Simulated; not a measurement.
The numbers below are computed, except where a source is named.
All-electron atom: the nobelium ion No88+ in [Ne] 3s2 3p2.

Code: a radial shooting solver on a logarithmic mesh with Libxc functionals. Model: scalar-relativistic Kohn-Sham, PBE, spin-unpolarised, spherical densities, point nucleus.

Energy parts (eV):
| part | energy |
|---|---|
| total | -689106.47 |
| kinetic | 920312.36 |
| electron-nucleus | -1648806.80 |
| Hartree | 45999.41 |
| exchange-correlation | -6611.43 |

Orbitals (lengths in bohr, moments of r in powers of bohr):
orbital  occ.  eigenvalue (eV)       <r^4>
1s          2        -159592.9   1.090e-07
2s          2        -38067.15  0.00001353
2p          6        -32018.15  0.00001372
3s          2        -15262.03   0.0003817
3p          2        -13534.95   0.0004588

The highest occupied level is 3p at -13534.9 eV. For comparison, the ionisation energy in NIST's Atomic Spectra Database is 15000 eV (theoretical). In exact Kohn-Sham theory the highest level is minus the ionisation energy, but local and semilocal functionals leave it too shallow, through self-interaction and a potential that decays too fast; potentials with the right tail come closer. Summed over all electrons, <r^2> = 0.08851 bohr^2, which gives a Langevin (diamagnetic) susceptibility term of -0.0701 x 10^-6 cm^3/mol.

Beside tabulated values, note that spin-unpolarised runs miss the spin-polarisation part of the exchange energy of open shells, and scalar-relativistic runs lack spin-orbit coupling.

Time and hardware: the calculation behind this needed 0.06 s on one thread (processor not recorded).
